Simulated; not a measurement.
Input (B3LYP/def2-TZVPD):

Input:
```yaml
crystal:
  periodic: [false, false, false]
  atoms:
    - {symbol: C, position_ang: [-0.37094151, -1.28834631, -0.92018301]}
    - {symbol: C, position_ang: [-0.51914686, -0.17547356, 0.08583648]}
    - {symbol: C, position_ang: [-1.18515388, 1.06845900, -0.44159281]}
    - {symbol: C, position_ang: [-1.03277760, -0.62065050, 1.43344844]}
    - {symbol: O, position_ang: [0.98218667, 0.31718171, 0.46628329]}
    - {symbol: C, position_ang: [1.95211309, 0.71384153, -0.56919916]}
    - {symbol: H, position_ang: [0.22243541, -2.11707280, -0.53214915]}
    - {symbol: H, position_ang: [-1.36835644, -1.67564932, -1.13548800]}
    - {symbol: H, position_ang: [0.04982948, -0.94255448, -1.86305866]}
    - {symbol: H, position_ang: [-0.77017957, 1.39117156, -1.39524358]}
    - {symbol: H, position_ang: [-2.23608303, 0.83096138, -0.61457200]}
    - {symbol: H, position_ang: [-1.13892185, 1.88375014, 0.27855568]}
    - {symbol: H, position_ang: [-2.06582177, -0.94848537, 1.31175241]}
    - {symbol: H, position_ang: [-1.02200504, 0.19364388, 2.15674095]}
    - {symbol: H, position_ang: [-0.47240333, -1.47272714, 1.82470180]}
    - {symbol: H, position_ang: [2.20024402, -0.13966782, -1.19335582]}
    - {symbol: H, position_ang: [1.48313868, 1.50748032, -1.13812391]}
    - {symbol: H, position_ang: [2.82083236, 1.09163723, -0.03803461]}
    - {symbol: H, position_ang: [1.37523806, -0.32692240, 1.07814909]}
basis:
  gaussian:
    orbitals: def2-TZVPD
hamiltonian:
  xc: {name: B3LYP}
total_charge: 1
output: {forces: true}
```

Output:

```
Functional definition: B3LYP
integrals: 0.36 GiB planned
1717 factors; their error is unknown
0.54 GiB of the device are held for the grids
2.11 GiB of device memory are held for the factors and their scratch space
mean field: 2.94 GiB planned
mean field evaluation 1: about -7418.1993 eV, gradient 1.0e2 eV
mean field evaluation 2: about -7404.7850 eV, gradient 1.2e2 eV
mean field evaluation 4: about -7440.0726 eV, gradient 8.7e0 eV
mean field evaluation 8: about -7440.1479 eV, gradient 8.0e-1 eV
mean field evaluation 16: about -7440.1488 eV, gradient 6.3e-5 eV
mean field -7440.14884786 eV, -273.4204270450 hartree, gradient 1.9e-5 eV, S^2 0.000000; 0 other end points of the search recorded, 0 dependent functions left out
the calculation of the forces begins
reference -7440.14915948 eV, -273.4204384967 hartree; 25, 25 occupied and 317, 317 virtual orbitals, 1717 factors
Total energy: -7440.14915948 eV, -273.4204384967 hartree
Atom 0 at    -0.370942    -1.288346    -0.920183 Å, force    -0.005467    -0.034448    -0.022872 eV/Å
Atom 1 at    -0.519147    -0.175474     0.085836 Å, force    -0.007304    -0.002184     0.007260 eV/Å
Atom 2 at    -1.185154     1.068459    -0.441593 Å, force    -0.022780     0.028499    -0.006461 eV/Å
Atom 3 at    -1.032778    -0.620650     1.433448 Å, force    -0.013881    -0.005529     0.031321 eV/Å
Atom 4 at     0.982187     0.317182     0.466283 Å, force     0.006963     0.001772     0.001413 eV/Å
Atom 5 at     1.952113     0.713842    -0.569199 Å, force     0.038681     0.017387    -0.008855 eV/Å
Atom 6 at     0.222435    -2.117073    -0.532149 Å, force     0.001042    -0.019384    -0.006277 eV/Å
Atom 7 at    -1.368356    -1.675649    -1.135488 Å, force    -0.008605    -0.011767    -0.010420 eV/Å
Atom 8 at     0.049829    -0.942554    -1.863059 Å, force     0.000347    -0.012053    -0.017302 eV/Å
Atom 9 at    -0.770180     1.391172    -1.395244 Å, force    -0.009055     0.016062    -0.012717 eV/Å
Atom 10 at    -2.236083     0.830961    -0.614572 Å, force    -0.014852     0.008954    -0.006339 eV/Å
Atom 11 at    -1.138922     1.883750     0.278556 Å, force    -0.012622     0.017648     0.000803 eV/Å
Atom 12 at    -2.065822    -0.948485     1.311752 Å, force    -0.012298    -0.007896     0.010262 eV/Å
Atom 13 at    -1.022005     0.193644     2.156741 Å, force    -0.007498    -0.000380     0.017926 eV/Å
Atom 14 at    -0.472403    -1.472727     1.824702 Å, force    -0.001025    -0.009741     0.016769 eV/Å
Atom 15 at     2.200244    -0.139668    -1.193356 Å, force     0.017586     0.003067    -0.005725 eV/Å
Atom 16 at     1.483139     1.507480    -1.138124 Å, force     0.014668     0.013266    -0.008474 eV/Å
Atom 17 at     2.820832     1.091637    -0.038035 Å, force     0.014631     0.001710    -0.000209 eV/Å
Atom 18 at     1.375238    -0.326922     1.078149 Å, force     0.021470    -0.004981     0.019896 eV/Å
Dipole moment:     0.439263    -0.059289     0.034936 e Å
```

It need not be the lowest isomer of its formula.
